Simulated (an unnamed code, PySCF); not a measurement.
Ga2(mu-H)2(Me)4 (C₄H₁₄Ga₂), SMILES [CH3][GaH][CH3].[CH3][GaH][CH3] (of the two monomers; the molecule is their bridged dimer), neutral, multiplicity 1.

Geometry: B3LYP-D3(BJ)/def2-SVP. The isomer is the one that the SMILES or the coordinates give; other isomers of the formula were not compared.

Vertical ionisation energy (IE) and electron affinity (EA) in eV. Rows of orbital energies are one-electron estimates. Where ΔSCF, EOM or ADC give a negative EA the extra electron is unbound and the value depends on the basis.

```json
[
 {"level": "−ε(HOMO), −ε(LUMO), PBE/def2-SVP (PySCF)", "IE": "6.34", "EA": "0.78"},
 {"level": "ΔSCF, PBE0/def2-SVPD (unnamed code), final states of multiplicity 2 and 2", "IE": "9.28", "EA": "-0.81"}
]
```

**Question.** What vertical singlet–triplet gap does ΔSCF give with PBE0/def2-SVPD (unnamed code)? (Estimate from the structure and the level; the computed values follow.)

**Answer.** 6.15 eV (triplet above singlet where positive).
